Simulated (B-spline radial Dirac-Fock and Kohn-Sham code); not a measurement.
# X-ray lines that fill the 1s vacancy in Cm⁵⁺

System: curium as Cm⁵⁺ in the configuration [Rn] 5f5, inside a Watson sphere of charge -5 and radius 2.7 Å (a model of the Madelung potential; inside it an electron's potential energy is raised by 26.7 eV).

Input file task.json (cfg lists n, l and occupation; rrms is the nuclear radius in fm):

```json
{"items": [{
  "Z": 96,
  "q": 5,
  "cfg": [[1, 0, 2], [2, 0, 2], [2, 1, 6], [3, 0, 2], [3, 1, 6], [3, 2, 10], [4, 0, 2], [4, 1, 6], [4, 2, 10], [4, 3, 14], [5, 0, 2], [5, 1, 6], [5, 2, 10], [5, 3, 5], [6, 0, 2], [6, 1, 6]],
  "A": 247,
  "rrms": 5.8153,
  "watson": [-5, 2.7],
  "do": ["binding", "quiet", "decay"],
  "holes": ["K", "L1", "L2", "L3", "M1", "M2", "M3", "M4", "M5", "N1", "N2", "N3", "N4", "N5", "N6", "N7"]
}]}
```

Command: `python xray_run.py task.json out`

These are calculated numbers from a radial finite-basis atomic code; the model is a relativistic independent-particle model: LDA orbitals of the hole state, radiative multipoles to third order, Auger rates from the Coulomb interaction with a continuum orbital, Dirac-Fock energies.

```
        line  multipole  energy (eV)  width (meV)  share (%)
        K-L1         M1     103696.8          171      0.159
  Kα2 (K-L2)         E1     104576.8        32500       30.1
  Kα1 (K-L3)         E1     109258.9        51000       47.3
        K-M1         M1     121882.5         55.1     0.0511
  Kβ3 (K-M2)         E1     122281.2         5840       5.42
  Kβ1 (K-M3)         E1     123381.1        11600       10.8
Kβ5'' (K-M4)         E2     124001.1          227      0.211
 Kβ5' (K-M5)         E2     124216.0          253      0.235
        K-N1         M1     126536.7         16.4     0.0152
Kβ2'' (K-N2)         E1     126719.3         1480       1.37
 Kβ2' (K-N3)         E1     127014.9         3080       2.86
        K-N4         E2     127304.1         69.0     0.0640
        K-N5         E2     127357.6         77.2     0.0716
        K-O2         E1     127915.2          374      0.348
        K-O3         E1     127988.1          779      0.723
        K-O4         E2     128102.0         15.6     0.0145
        K-O5         E2     128113.2         17.3     0.0161
        K-P2         E1     128207.1         76.6     0.0711
        K-P3         E1     128221.7          155      0.144
```

The listed lines hold 100.0 % of the radiative rate. The radiative width is 108 eV in the length form and 110 eV in the velocity form; the two differ because the transition energies are not eigenvalue differences of the potential that gave the orbitals. Kα2/Kα1 is 0.637 and Kβ/Kα is 0.290.
